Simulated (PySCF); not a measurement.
**The 17-electron isoelectronic series, spin-free X2C**

All values are computed (PySCF 2.14, energy differences of UHF-based or UKS calculations, no spin-orbit coupling). Each ion has its own even-tempered basis scaled to its charge (17s13p4d4f for the first); frozen: 1s2. Ionisation energies in eV.

| ion | configuration | UHF | MP2 (outer shells) | CCSD (outer shells) | CCSD(T) (outer shells) | LDA | PBE | PBE0 | NIST (with spin-orbit, Breit and QED) |
| --- | --- | --- | --- | --- | --- | --- | --- | --- | --- |
| Ac⁷²⁺ | [Ne] 3s2 3p5 (2P) | 9384.3 | 9385.6 | 9385.6 | 9385.6 | 9385.5 | 9387.2 | 9387.0 | 9120 ± 70 (t) |
| Th⁷³⁺ | [Ne] 3s2 3p5 (2P) | 9644.4 | 9645.8 | 9645.8 | 9645.8 | 9645.6 | 9647.3 | 9647.1 | 9370 ± 90 (t) |
| Pa⁷⁴⁺ | [Ne] 3s2 3p5 (2P) | 9908.6 | 9909.9 | 9909.9 | 9909.9 | 9909.8 | 9911.5 | 9911.3 | 9620 ± 90 (t) |
| U⁷⁵⁺ | [Ne] 3s2 3p5 (2P) | 10177.0 | 10178.4 | 10178.4 | 10178.4 | 10178.2 | 10179.9 | 10179.7 | 9870 ± 100 (t) |
| Np⁷⁶⁺ | [Ne] 3s2 3p5 (2P) | 10449.6 | 10451.1 | 10451.1 | 10451.1 | 10450.7 | 10452.5 | 10452.4 | 10130 ± 110 (t) |
| Pu⁷⁷⁺ | [Ne] 3s2 3p5 (2P) | 10726.5 | 10727.8 | 10727.8 | 10727.8 | 10727.5 | 10729.4 | 10729.2 | 10390 ± 120 (t) |
| Am⁷⁸⁺ | [Ne] 3s2 3p5 (2P) | 11007.6 | 11009.0 | 11009.0 | 11009.0 | 11008.5 | 11010.5 | 11010.3 | 10650 ± 120 (t) |
| Cm⁷⁹⁺ | [Ne] 3s2 3p5 (2P) | 11293.0 | 11294.4 | 11294.4 | 11294.4 | 11293.9 | 11295.9 | 11295.7 | 10920 ± 140 (t) |
| Bk⁸⁰⁺ | [Ne] 3s2 3p5 (2P) | 11582.8 | 11584.2 | 11584.2 | 11584.2 | 11583.6 | 11585.7 | 11585.5 | 11190 ± 150 (t) |
| Cf⁸¹⁺ | [Ne] 3s2 3p5 (2P) | 11876.9 | 11878.4 | n/a | n/a | 11877.7 | 11879.8 | 11879.6 | 11470 ± 160 (t) |

Each ion has its own basis, so a series isn't perfectly smooth.

NIST values marked (s) are semi-empirical, (t) theoretical. Open shells are high-spin determinants of the terms that Hund's rules give.

Spin-orbit coupling of the open shells is absent from the calculated values and included in NIST's; it grows fast with Z.
